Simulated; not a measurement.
Cost and result for the atomization energy of CH$_{7}$BO$_{2}$Si (`CB(O)[SiH2]O`) (12 atoms, 11 bonds).

Cartesian coordinates in Å:
```
C -1.872 -0.714 0.213
B -0.318 -0.562 0.202
O 0.453 -1.600 0.612
Si 0.747 1.073 -0.378
O 2.301 0.516 -0.128
H -2.278 -0.566 -0.795
H -2.200 -1.689 0.580
H -2.332 0.066 0.830
H 1.396 -1.395 0.561
H 0.499 2.307 0.429
H 0.561 1.475 -1.805
H 3.042 1.090 -0.321
```

Charge 0, multiplicity 1. The geometry is a stationary point of PBE0-D4/def2-TZVP. It is one conformer, not always the lowest. Program: an electronic-structure code. All runs use 4 threads of an Arm Neoverse V1 on a shared host. Times are those of one run each, without the atoms' runs, and a repeat can differ threefold. Electronic energies, without spin–orbit coupling; frozen cores. CCSD(T)/CBS adds CCSD(T) − MP2 in def2-TZVPP to the MP2 limit, and its time is that of the two runs behind it. T1 = 0.013. HSE06 is the plane-wave form, built on full-range PBE exchange.

CCSD(T)/CBS is a level of theory with its own doubt, some kJ/mol a heavy atom from the limit and from the frozen cores, so smaller differences don't rank the functionals.

| level | functions | wall time | atomization (kcal/mol) | difference from CCSD(T)/CBS | per bond |
| --- | --- | --- | --- | --- | --- |
| LDA (SPW92)/def2-TZVPP | 264 | 1.4 s | 1235.4 | 148.0 | 13.5 |
| revPBE-D4/def2-TZVPP | 264 | 2.1 s | 1074.1 | -13.3 | -1.2 |
| PBE-D4/def2-TZVPP (with forces) | 264 | 2.7 s | 1100.5 | 13.1 | 1.2 |
| BHLYP-D4/def2-TZVPP | 264 | 3.2 s | 1057.0 | -30.4 | -2.8 |
| CAM-B3LYP-D4/def2-TZVPP | 264 | 3.5 s | 1092.8 | 5.4 | 0.5 |
| HSE06-D4/def2-TZVPP | 264 | 3.5 s | 1083.4 | -4.0 | -0.4 |
| CCSD(T)/def2-SVP | 109 | 6 s | 1024.9 | -62.5 | -5.7 |
| ωB97X-V/def2-TZVPP | 264 | 8.5 s | 1088.9 | 1.5 | 0.1 |
| B97M-V/def2-TZVPP | 264 | 10 s | 1089.7 | 2.3 | 0.2 |
| ωB97M-V/def2-TZVPP (with forces) | 264 | 12 s | 1090.1 | 2.7 | 0.2 |
| MP2/def2-QZVPP | 508 | 26 s | 1094.1 | 6.7 | 0.6 |
| CCSD(T)/def2-TZVPP | 264 | 3.4 min | 1059.8 | -27.6 | -2.5 |
| CCSD(T)/CBS(def2) | – | 3.8 min | 1087.4 | 0.0 | 0.0 |

From BLYP to BHLYP (50 % exact exchange), in def2-TZVPP and without D4, the atomization energy moves by −21.3 kcal/mol: exact exchange takes away binding that semilocal exchange gives to molecules. At CCSD(T), def2-SVP lies −62.5 kcal/mol from the extrapolated value and def2-TZVPP −27.7 kcal/mol: correlation converges slowly with the basis, and small sets miss more of it in the bonded molecule than in its fragments. In def2-TZVPP, CCSD(T) changes the Hartree–Fock value by +253.5 kcal/mol (the triples alone add +13.9 kcal/mol) and MP2 changes it by +271.4 kcal/mol; breaking electron pairs costs correlation energy, which Hartree–Fock lacks.
